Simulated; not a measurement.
Q: The mean radii <r> (bohr) of the occupied orbitals of an atom or ion are listed with their occupations. Calculated with a radial shooting solver on a logarithmic mesh with Libxc functionals: scalar-relativistic Kohn-Sham, PBE, spin-polarised, spherical densities, finite nucleus; Fermi nuclear charge, rms radius of each element as measured or else 0.836 A^(1/3) + 0.57 fm.

orbital  occ.      <r>
1s down     1  0.01200
1s up       1  0.01200
2s up       1  0.05032
2s down     1  0.05032
2p up       3  0.04811
2p down     3  0.04811
3s up       1   0.1301
3s down     1   0.1301
3p up       3   0.1364
3p down     3   0.1364
3d up       5   0.1247
3d down     5   0.1246
4s up       1   0.2793
4s down     1   0.2794
4p up       3   0.3047
4p down     3   0.3046
4d up       5   0.3148
4d down     5   0.3147
4f up       7   0.3045
4f down     7   0.3044
5s up       1   0.5660
5s down     1   0.5645
5p up       3   0.6402
5p down     3   0.6383
5d up       5   0.7315
5d down     5   0.7302
6s up       1    1.168
6s down     1    1.179
6p up       3    1.384
6p down     3    1.403
5f up       7   0.9364

Name the element and its charge. Open shells, if any, are filled with parallel spins first.

A: Z = 100, fermium, charge +7: Fm7+ in [Rn] 5f7. The 1s radius gives Z: for a bare nucleus <r> = (2 gamma + 1)/(2Z) with gamma = sqrt(1 - (Z/c)^2), 0.01184 bohr for Z = 100, and screening makes it slightly larger (0.01200 here). The occupations add up to 93, and the charge is Z minus that.

The run behind this took 0.34 s (wall time) on one thread (processor not recorded).
